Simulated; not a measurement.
The same substitution along the group N, As, Sb.

Program: an electronic-structure code. Geometries: PBE0-D4/def2-TZVP. ΔE: electronic, gas phase. CCSD(T)/CBS adds triple-zeta CCSD(T) − MP2 to the extrapolated MP2 energy (def2 sets, frozen cores). Functionals use def2-TZVPP. Elements past krypton have def2 core potentials. For As, In, Sb, Se outer-core shells are correlated without core-valence functions, which leaves a few kJ/mol of doubt a bond. Scalar relativity is left out up to krypton. Each species was taken in one conformer, which may not be the lowest.

```tsv
reaction	CCSD(T)/CBS(def2) (kJ/mol)
`CCN[SiH3]` + `[F][In]([F])[SeH]` → `C[Se][In]([F])[F]` + `CN[SiH3]`	15
`CC[AsH][SiH3]` + `[F][In]([F])[SeH]` → `C[Se][In]([F])[F]` + `C[AsH][SiH3]`	?
`C[CH2][SbH][SiH3]` + `[F][In]([F])[SeH]` → `C[Se][In]([F])[F]` + `[CH3][SbH][SiH3]`	1
```

Question: Fill in the missing values. (Estimate.)

Answer: The calculation gave: `CC[AsH][SiH3]` + `[F][In]([F])[SeH]` → `C[Se][In]([F])[F]` + `C[AsH][SiH3]`: +4.5 kJ/mol.

Largest T1 diagnostic: 0.015, for `[F][In]([F])[SeH]`.

Wall times of runs on species here: CCSD(T)/def2-TZVPP single point (8 runs), 3.9 s to 4.6 min each. They ran on 2 to 4 threads of various AMD EPYC and Arm Neoverse processors (where recorded), plus one NVIDIA H100 GPU for one of the runs. Some shared hosts and GPUs; development build.
